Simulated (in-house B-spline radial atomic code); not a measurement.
A calculation on Pd⁺: its settings, and results tabulated from the run. Method: scalar-relativistic (X2C) wB97X, spin-polarised, spherical fractional occupations, Fermi nucleus of rms radius 4.5318 fm. Calculated with an all-electron radial atomic-structure program (B-spline basis).

Command:
```bash
python run_scf.py task.json out
```
Settings (nuclear radius in fm, mass in u):
```
Z                46
configuration    [Kr] 4d9
hamiltonian      x2c
method           wb97x
spin_polarised   True
nucleus          fermi
rms_radius       4.5318
atomic_mass      105.90348
speed_of_light   137.035999084
```

Output (hartree, bohr):
```
 radial grid: 81 intervals, B-splines of order 8, outer radius 60 bohr

 iter        energy (Eh)    residual
    1       -5038.684276    4.51e-01
    2       -5040.408775    3.50e-01
    3       -5044.924527    7.18e-02
    4       -5045.053617    2.05e-02
    5       -5045.063813    6.10e-03
    6       -5045.064342    1.07e-03
    7       -5045.064357    8.16e-04
    8       -5045.064378    5.20e-05
    9       -5045.064378    9.20e-06
   10       -5045.064378    1.70e-06
   11       -5045.064378    3.43e-07

 total energy                     -5045.06438
 kinetic                            5269.9571
 electron-nucleus                 -12212.9140
 Hartree                            2043.0311
 exact exchange                      -28.6203
 exchange-correlation               -116.5182

 orbital      occ     eigenvalue          <r>       <r^2>       <1/r>       r_max
 1s up      1.000      -889.2518    0.0313107  0.00133546     50.1224     0.02001
 1s down    1.000      -889.2519    0.0313107  0.00133546     50.1225     0.02001
 2s up      1.000      -130.8285     0.137849   0.0224663     11.2982      0.1167
 2s down    1.000      -130.8212     0.137846   0.0224653     11.2986      0.1167
 2p up      3.000      -117.3500     0.120394   0.0177182     10.6214     0.09316
 2p down    3.000      -117.3441      0.12039    0.017717     10.6217     0.09315
 3s up      1.000       -24.2634     0.378686    0.164206     3.90522      0.3418
 3s down    1.000       -24.2597     0.378658    0.164171     3.90521      0.3418
 3p up      3.000       -19.8086     0.378145    0.166201     3.66318       0.335
 3p down    3.000       -19.8042     0.378102    0.166147     3.66324      0.3351
 3d up      5.000       -12.7200     0.357361    0.152353     3.42079      0.2824
 3d down    5.000       -12.7121     0.357349    0.152324     3.42062      0.2824
 4s up      1.000        -3.8263     0.948272     1.01955       1.462      0.8526
 4s down    1.000        -3.7947     0.947708     1.01841     1.46305      0.8527
 4p up      3.000        -2.5415       1.0434     1.24953     1.29918      0.9118
 4p down    3.000        -2.5045      1.04286     1.24856     1.30015      0.9112
 4d up      5.000        -0.7083      1.44127      2.5289    0.937304       1.088
 4d down    4.000        -0.6143      1.46994     2.65032    0.924039       1.089
```


Caution: exact exchange at fractional occupations of open shells leaves self-interaction of up to several eV.

One-electron X2C: radii and densities carry no picture-change correction, so inner-shell <1/r> comes out high (for 1s by about 2 % at Z = 33, 5 % at 54, 10 % at 75, 30 % at 118) and <r> low.

The run behind this took 1.6 s of wall time on one thread (processor not recorded).
